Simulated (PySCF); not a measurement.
Finite-field polarisability of Al⁺ (aluminium, charge +1)

[Ne] 3s2, closed-shell 1S. Computed with PySCF 2.14 in x2c-QZVPPall with one added diffuse shell each of s, p, d, f type (10s7p5d3f1g, 86 functions), with the spin-free X2C one-electron Hamiltonian (Gaussian nucleus). Frozen: [Ne]. Energy changes in a uniform field (μhartree):

```
axis  F (au)        HF       MP2      CCSD   CCSD(T)
   x  0.0028  -102.904   -99.496   -97.804   -97.804
   x  0.0056  -411.707  -398.070  -391.300  -391.300
```

Question: Derive α along x at CCSD(T) from the two fields.

Answer: With ΔE = −αF²/2 − γF⁴/24, α = −(16 ΔE(F) − ΔE(2F))/(6F²) = 24.95 bohr³.

Question: And the mean polarisability at each level?

Answer: HF 26.25, MP2 25.38, CCSD 24.95, CCSD(T) 24.95 bohr³.
